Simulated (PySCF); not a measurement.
Isomers of C8H12, mass 108.094 u with the commonest isotopes. Computed with PySCF, PBE0-D3(BJ)/def2-SVP geometry optimisation, gas phase. One conformer each, none proved a minimum here; rigid rotors.

**Question.** Order these by rotational constant A, smallest first.
A. `[CH2:1]=[CH:2][C:3](=[C:4]=[CH:5][CH3:6])[CH2:7][CH3:8]` with C1–C2–C3–C4 -178°, C2–C3–C7–C8 78°
B. `[CH3:1][CH2:2][C:3]1=[CH:4][CH2:5][CH:6]=[CH:7][CH2:8]1` with C1–C2–C3–C4 116° (1-ethyl-1,4-cyclohexadiene)
C. `[CH2:1]=[C:2](/[CH:3]=[CH:4]/[CH3:5])[CH:6]1[CH2:7][CH2:8]1` with C1–C2–C3–C4 -177°, C1–C2–C6–C7 26°
D. `C#CC(=C)C(C)(C)C`
E. `[CH2:1]=[CH:2]/[CH:3]=[CH:4]\[C:5](=[CH2:6])[CH2:7][CH3:8]` with C1–C2–C3–C4 180°, C3–C4–C5–C6 173°, C4–C5–C7–C8 -71°
F. `[CH:1]#[C:2][CH2:3][CH:4]1[CH2:5][CH2:6][CH2:7][CH2:8]1` with C2–C3–C4–C5 -63°, C3–C4–C5–C6 148°, C4–C5–C6–C7 -39°, C5–C6–C7–C8 41°, C6–C7–C8–C4 -27° (3-cyclopentyl-1-propyne)
G. `[CH2:1]=[CH:2]/[CH:3]=[CH:4]/[CH:5]1[CH2:6][CH2:7][CH2:8]1` with C1–C2–C3–C4 180°, C3–C4–C5–C6 130°, C4–C5–C6–C7 142°, C5–C6–C7–C8 -20°, C6–C7–C8–C5 20°, C4–C5–C8–C7 -142°
H. `[CH:1]#[C:2][CH:3]1[CH2:4][CH2:5][CH2:6][CH2:7][CH2:8]1` with C2–C3–C4–C5 180°, C3–C4–C5–C6 -55°, C4–C5–C6–C7 55°, C5–C6–C7–C8 -55°

**Answer.** D (2827 MHz), A (2948 MHz), E (3235 MHz), F (3348 MHz), C (3553 MHz), B (4165 MHz), H (4268 MHz), G (8367 MHz).

**Question.** Order these by rotational constant B, smallest first.
A. `[CH2:1]=[CH:2]/[CH:3]=[CH:4]/[CH:5]1[CH2:6][CH2:7][CH2:8]1` with C1–C2–C3–C4 180°, C3–C4–C5–C6 130°, C4–C5–C6–C7 142°, C5–C6–C7–C8 -20°, C6–C7–C8–C5 20°, C4–C5–C8–C7 -142°
B. `[CH2:1]=[C:2](/[CH:3]=[CH:4]/[CH3:5])[CH:6]1[CH2:7][CH2:8]1` with C1–C2–C3–C4 -177°, C1–C2–C6–C7 26°
C. `[CH:1]#[C:2][CH2:3][CH:4]1[CH2:5][CH2:6][CH2:7][CH2:8]1` with C2–C3–C4–C5 -63°, C3–C4–C5–C6 148°, C4–C5–C6–C7 -39°, C5–C6–C7–C8 41°, C6–C7–C8–C4 -27° (3-cyclopentyl-1-propyne)
D. `[CH2:1]=[CH:2][C:3](=[C:4]=[CH:5][CH3:6])[CH2:7][CH3:8]` with C1–C2–C3–C4 -178°, C2–C3–C7–C8 78°
E. `C#CC(=C)C(C)(C)C`
F. `[CH3:1][CH2:2][C:3]1=[CH:4][CH2:5][CH:6]=[CH:7][CH2:8]1` with C1–C2–C3–C4 116° (1-ethyl-1,4-cyclohexadiene)
G. `[CH2:1]=[CH:2]/[CH:3]=[CH:4]\[C:5](=[CH2:6])[CH2:7][CH3:8]` with C1–C2–C3–C4 180°, C3–C4–C5–C6 173°, C4–C5–C7–C8 -71°

**Answer.** A (762.1 MHz), D (1160 MHz), B (1245 MHz), G (1278 MHz), F (1398 MHz), C (1465 MHz), E (1677 MHz).

**Question.** Order these by radius of gyration √(Σ m r²/M), largest first.
A. `[CH:1]#[C:2][CH2:3][CH:4]1[CH2:5][CH2:6][CH2:7][CH2:8]1` with C2–C3–C4–C5 -63°, C3–C4–C5–C6 148°, C4–C5–C6–C7 -39°, C5–C6–C7–C8 41°, C6–C7–C8–C4 -27° (3-cyclopentyl-1-propyne)
B. `[CH3:1][CH2:2][C:3]1=[CH:4][CH2:5][CH:6]=[CH:7][CH2:8]1` with C1–C2–C3–C4 116°
C. `[CH2:1]=[CH:2][C:3](=[C:4]=[CH:5][CH3:6])[CH2:7][CH3:8]` with C1–C2–C3–C4 -178°, C2–C3–C7–C8 78°
D. `[CH2:1]=[CH:2]/[CH:3]=[CH:4]/[CH:5]1[CH2:6][CH2:7][CH2:8]1` with C1–C2–C3–C4 180°, C3–C4–C5–C6 130°, C4–C5–C6–C7 142°, C5–C6–C7–C8 -20°, C6–C7–C8–C5 20°, C4–C5–C8–C7 -142°
E. `[CH2:1]=[C:2](/[CH:3]=[CH:4]/[CH3:5])[CH:6]1[CH2:7][CH2:8]1` with C1–C2–C3–C4 -177°, C1–C2–C6–C7 26°

**Answer.** D (2.549 Å), C (2.306 Å), E (2.221 Å), B (2.073 Å), A (1.997 Å).

```
          SMILES  point group  Ia (u·Å²)  Ib (u·Å²)  Ic (u·Å²)      κ  μa (D)  μb (D)  μc (D)
     C#CCC1CCCC1           C1     150.93     344.97     366.23  -0.91    0.40    0.45    0.15
    CCC1=CCC=CC1           C1     121.33     361.51     446.16  -0.83    0.25    0.04    0.00
C#CC(=C)C(C)(C)C           Cs     178.76     301.38     369.42  -0.58    0.47    0.09    0.00
     C#CC1CCCCC1           Cs     118.41     364.42     450.30  -0.83    0.89    0.00    0.06
C=C(/C=C/C)C1CC1           C1     142.25     405.91     518.40  -0.79    0.35    0.59    0.05
   C=CC(=C=CC)CC           C1     171.43     435.74     541.98  -0.77    0.57    0.34    0.08
 C=C/C=C\C(=C)CC           C1     156.23     395.35     513.57  -0.74    0.07    0.34    0.04
  C=C/C=C/C1CCC1      near Cs      60.40     663.11     681.16  -0.99    0.55    0.01    0.01
```

Cost: 8 timed runs behind this (PBE0-D3(BJ)/def2-SVP geometry optimisation; inputs of 20 atoms) took 52 s to 3.5 min of wall time each (median 2.5 min), on one thread (processor not recorded).
